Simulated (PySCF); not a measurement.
Species: C2H9GeNOSi.
Z-matrix (Å and degrees, PBE0-D3(BJ)/def2-SVP geometry), rows numbered from 1:
```
C 
N   1  1.4345
C   2  1.2701  1  119.40
Si  3  1.9092  2  129.81  1    -0.28
O   4  1.6557  3  107.03  2  -178.27
Ge  5  1.7789  4  136.91  3    69.52
H   1  1.1023  2  109.11  3  -121.91
H   1  1.1098  2  115.41  3     0.17
H   1  1.1023  2  109.23  3   122.42
H   3  1.1081  2  115.66  1   179.52
H   4  1.4925  3  111.33  2    63.81
H   4  1.4993  3  110.60  2   -57.42
H   6  1.5394  5  108.36  4    70.66
H   6  1.5338  5  105.75  4  -169.38
H   6  1.5410  5  108.69  4   -49.61
```

All values: wB97X-D/def2-SVPD (PySCF, non-relativistic), on one gas-phase PBE0-D3(BJ)/def2-SVP geometry that isn't relaxed in the solvent. The solvent is an IEF-PCM continuum (van der Waals radii × 1.2), and excitations are vertical TDDFT with non-equilibrium linear response and a frozen core. The model holds no explicit solvent molecules, cavitation or dispersion. Spin–orbit coupling is left out although an atom past zinc is present.

Gas-phase singlets (H = HOMO, L = LUMO):

```tsv
state	E (eV)	λ (nm)	f	leading configurations
S1	4.096	303	0.000	H→L 95%
S2	6.220	199	0.003	H→L+1 72%, H→L+4 10%
S3	6.863	181	0.013	H→L+3 41%, H→L+2 32%, H→L+4 8%
S4	7.131	174	0.178	H-1→L 88%
S5	7.299	170	0.014	H-2→L+1 43%, H-1→L+1 34%
```

Question: What are the lowest 5 singlets in cyclohexane (ε = 2.017)?

Answer: 
| state | E (eV) | λ (nm) | f | leading configurations | change by rank (eV) |
| --- | --- | --- | --- | --- | --- |
| S1 | 4.129 | 300 | 0.000 | H→L 95% | +0.033 |
| S2 | 6.307 | 197 | 0.004 | H→L+1 75%, H→L+4 8% | +0.087 |
| S3 | 6.922 | 179 | 0.084 | H→L+3 33%, H→L+2 25%, H-1→L 18% | +0.059 |
| S4 | 7.061 | 176 | 0.216 | H-1→L 75%, H→L+2 8% | -0.070 |
| S5 | 7.309 | 170 | 0.012 | H-1→L+1 44%, H-2→L+1 38% | +0.010 |

Question: The ground-state energy changes by -0.071 eV from gas to cyclohexane. By how much does the total energy of gas-phase S1 change?

Answer: E(S1) = E(S0) + excitation energy, so it changes by -0.071 + 0.033 = -0.038 eV: it is lowered less than the ground state, which is what a blue shift means. This is the vertical state, with the slow part of the continuum still set for S0.

Question: How do the frontier levels move from gas to cyclohexane?

Answer: 
| orbital | gas (eV) | solvent (eV) | change (eV) |
| --- | --- | --- | --- |
| LUMO+2 | 1.71 | 1.81 | +0.10 |
| LUMO+1 | 1.39 | 1.48 | +0.09 |
| LUMO | 0.87 | 0.87 | 0.00 |
| HOMO | -8.68 | -8.73 | -0.05 |
| HOMO-1 | -10.35 | -10.34 | +0.01 |
| HOMO-2 | -10.77 | -10.72 | +0.05 |
| HOMO-3 | -10.98 | -10.92 | +0.06 |

The HOMO–LUMO gap goes from 9.55 to 9.60 eV.

Note: wB97X-D ran without an empirical dispersion term, which enters the total energy and its gradient alone.

Cost: of two timed runs behind this (TDDFT wB97X-D/def2-SVPD; inputs of 15 atoms), the shorter took 23 s of wall time and the longer 58 s, on one thread of AMD EPYC 9R45. The hosts were shared with other jobs.
